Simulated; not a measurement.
Reactions of CH₄ClFSSn, SMILES `FC[S][SnH2][Cl]`.

Program: an electronic-structure code. Geometries: PBE0-D4/def2-TZVP. ΔE: electronic, gas phase. CCSD(T)/CBS adds triple-zeta CCSD(T) − MP2 to the extrapolated MP2 energy (def2 sets, frozen cores). This one scheme is used for every species. Functionals use def2-TZVPP. Elements past krypton have def2 core potentials. For Ga, Sn outer-core shells are correlated without core-valence functions, which leaves a few kJ/mol of doubt a bond. Scalar relativity is left out up to krypton. One conformer a species, not always the lowest.

```csv
reaction,r2SCAN-D4 (kJ/mol),CCSD(T)/CBS(def2) (kJ/mol)
`FC[S][SnH2][Cl]` + `C=CC[SiH3]` → `C=[CH][SnH2][Cl]` + `FCSC[SiH3]`,95,88
`FC[S][SnH2][Cl]` + `CB(O)O` → `CB(O)OCF` + `[SH][SnH2][Cl]`,-6,-2
`FC[S][SnH2][Cl]` + `[O]1[SiH2][GaH]1` → `FC[S][SnH3]` + `[Cl][Ga]1[O][SiH2]1`,-20,-19
`FC[S][SnH2][Cl]` + `[SiH3]S` → `[SiH3][SnH2][Cl]` + `FCSS`,111,117
`FC[S][SnH2][Cl]` + HCl → `FCCl` + `[SH][SnH2][Cl]`,10,14
```

Largest T1 diagnostic: 0.017, for `[O]1[SiH2][GaH]1`.

Wall times of runs on species here: PBE0-D4/def2-TZVP vibrational analysis (12 runs), 1.5 s to 3.7 min each. They ran on 2 to 4 threads of various Arm Neoverse and Intel Xeon processors (where recorded). Some shared hosts; development build.
